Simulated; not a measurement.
The berkelium ion Bk3+, configuration [Rn] 5f8.

All-electron calculation, scalar-relativistic Kohn-Sham, LDA (Slater exchange, Perdew-Wang correlation), spin-polarised, spherical densities, finite nucleus; open shells are filled with parallel spins first (spin-orbit coupling, left out, can overturn this in heavy ions); Fermi nuclear charge, rms radius 5.82 fm (estimated from 0.836 A^(1/3) + 0.57 fm). Program: a radial shooting solver on a logarithmic mesh with Libxc functionals.

Energy parts (eV):
| part | energy |
|---|---|
| total | -871612.53 |
| kinetic | 1047841.31 |
| electron-nucleus | -2225209.01 |
| Hartree | 319462.18 |
| exchange-correlation | -13707.02 |

Orbitals (lengths in bohr, moments of r in powers of bohr; r(90%) holds 90 % of the orbital's charge):
orbital  occ.  eigenvalue (eV)  r(90%)   <1/r>      <r>      <r^2>
1s up       1        -131991.7  0.0235   135.1  0.01261  0.0002250
1s down     1        -131991.7  0.0235   135.1  0.01261  0.0002250
2s up       1        -25219.33  0.0828   31.90  0.05288   0.003336
2s down     1        -25219.28  0.0828   31.90  0.05288   0.003336
2p up       3        -20565.46  0.0819   25.85  0.05001   0.003070
2p down     3        -20565.42  0.0819   25.85  0.05001   0.003070
3s up       1        -6496.534   0.201   11.70   0.1366    0.02139
3s down     1        -6495.788   0.201   11.70   0.1366    0.02138
3p up       3        -5220.393   0.213   10.02   0.1420    0.02342
3p down     3        -5219.616   0.213   10.02   0.1420    0.02342
3d up       5        -4197.869   0.200   9.235   0.1295    0.01959
3d down     5        -4197.237   0.200   9.236   0.1295    0.01959
4s up       1        -1725.898   0.420   5.127   0.2941    0.09756
4s down     1        -1725.347   0.420   5.127   0.2941    0.09757
4p up       3        -1309.694   0.460   4.446   0.3190     0.1155
4p down     3        -1309.182   0.460   4.446   0.3190     0.1155
4d up       5        -920.9891   0.487   4.014   0.3300     0.1252
4d down     5        -920.4250   0.487   4.015   0.3299     0.1251
4f up       7        -520.2441   0.495   3.677   0.3215     0.1204
4f down     7        -519.4582   0.495   3.678   0.3214     0.1202
5s up       1        -415.3785   0.847   2.357   0.6013     0.4041
5s down     1        -412.9758   0.846   2.363   0.6001     0.4026
5p up       3        -283.0320   0.966   2.015   0.6797     0.5185
5p down     3        -280.0545   0.964   2.021   0.6782     0.5163
5d up       5        -152.1559    1.14   1.687   0.7884     0.7056
5d down     5        -148.7230    1.14   1.692   0.7869     0.7033
5f up       7         -33.4010    1.82   1.149    1.150      1.594
5f down     1         -30.0900    1.89   1.132    1.177      1.687
6s up       1         -83.8595    1.86   1.013    1.309      1.911
6s down     1         -80.7882    1.87   1.003    1.319      1.944
6p up       3         -51.7916    2.32  0.8014    1.613      2.918
6p down     3         -49.5372    2.36  0.7867    1.639      3.012
6d up       0         -23.9458    3.43  0.5401    2.329      6.144
6d down     0         -22.8789    3.53  0.5222    2.397      6.510
6f up       0          -8.9387    7.16  0.2558    4.845      26.58
6f down     0          -8.7786    7.33  0.2506    4.972      27.96
7s up       0         -23.9201    4.20  0.4248    2.985      9.884
7s down     0         -23.3341    4.27  0.4177    3.034      10.21
7p up       0         -16.7665    5.29  0.3393    3.739      15.55
7p down     0         -16.3938    5.38  0.3337    3.805      16.11

The highest occupied level is 5f down at -30.090 eV. The spin density at the nucleus is -20.00 e/bohr^3 (1s 0.02, 2s -4.33, 3s -18.63, 4s 13.44, 5s -71.61, 6s 61.10). Spin moment in Bohr magnetons: 6. The electron density at the nucleus is 1.05e+07 e/bohr^3 (large components only).

The run behind this took 0.36 s of wall time on one thread (processor not recorded).
